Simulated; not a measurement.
Geometry optimisation, DFT LDA, scalar-relativistic, plane waves, PAW.

The input (input.yaml):

```yaml
crystal:
  lattice:
    - [11.18, 0.0, 0.0]
    - [0.0, 11.18, 0.0]
    - [0.0, 0.0, 11.18]
  atoms:
    - { symbol: Rb, position: [0.0, 0.0, 0.0] }
    - { symbol: Rb, position: [0.5, 0.0, 0.0] }
    - { symbol: Rb, position: [0.0, 0.5, 0.0] }
    - { symbol: Rb, position: [0.0, 0.0, 0.5] }
    - { symbol: Rb, position: [0.25, 0.25, 0.25] }
    - { symbol: Rb, position: [0.5, 0.5, 0.0] }
    - { symbol: Rb, position: [0.5, 0.0, 0.5] }
    - { symbol: Rb, position: [0.75, 0.25, 0.25] }
    - { symbol: Rb, position: [0.0, 0.5, 0.5] }
    - { symbol: Rb, position: [0.25, 0.75, 0.25] }
    - { symbol: Rb, position: [0.25, 0.25, 0.75] }
    - { symbol: Rb, position: [0.5, 0.5, 0.5] }
    - { symbol: Rb, position: [0.75, 0.75, 0.25] }
    - { symbol: Rb, position: [0.75, 0.25, 0.75] }
    - { symbol: Rb, position: [0.25, 0.75, 0.75] }
    - { symbol: Rb, position: [0.75, 0.75, 0.75] }
    - { symbol: Li, position: [0.49938247, 0.26133765, 0.62355488] }
basis:
  ecutwfc: 420.0
kpoints:
  mp_grid: { grid: [2, 2, 2] }
hamiltonian:
  xc: lda
scf:
  occupations: { method: fermi_dirac, width: 0.05 }
  lower_state_search: "off"
relax:
  f_tol: 0.03
  max_steps: 60
  adjacent_minimum: "off"
```

Launched with:

```bash
$ dft run input.yaml --threads 4 --pin off --max-ram 10240MiB --backend cpu --events-out ev --progress --plain --runs-dir out
```

Question: Where does it end, and by what steps?

Answer: The forces met the threshold. The force dipped under the threshold on the way, but the program's further checks kept it going. Limits of this set-up: coarse k mesh, a small cell, in which the defect meets its images, a typed lattice constant that wasn't relaxed here. After 6 steps the energy has fallen by 0.537 eV; Rb2 moved furthest, 0.70 Å.

```
step  energy less start (eV)  largest force component (eV/Å)  accepted
   0                  0.0000                           0.501       yes
   1                 -0.1831                           0.327       yes
   2                 -0.3706                           0.157       yes
   3                 -0.4715                           0.031       yes
   4                 -0.5120                           0.054       yes
   5                 -0.5350                           0.022       yes
   6                 -0.5373                           0.004       yes
```

```xyz
17
Lattice="11.1800 0.0000 0.0000 0.0000 11.1800 0.0000 0.0000 0.0000 11.1800" Properties=species:S:1:pos:R:3
Rb -0.001 0.321 0.455
Rb 5.590 0.445 -0.544
Rb -0.001 5.278 0.459
Rb 0.000 -0.316 5.313
Rb 3.235 2.802 3.333
Rb 5.590 5.160 -0.548
Rb 5.590 -0.559 5.765
Rb 7.944 2.802 3.333
Rb 0.000 5.906 5.313
Rb 3.106 8.400 2.339
Rb 2.214 2.792 8.227
Rb 5.590 6.189 5.732
Rb 8.073 8.401 2.340
Rb 8.964 2.792 8.225
Rb 2.473 8.381 8.662
Rb 8.707 8.381 8.662
Li 5.588 2.828 6.987
```

Whether the end is a true minimum wasn't checked by a vibrational analysis.

Time of the run: 70 s on 4 threads of Arm Neoverse V1, with other jobs on the host, peak memory 2.8 GiB.
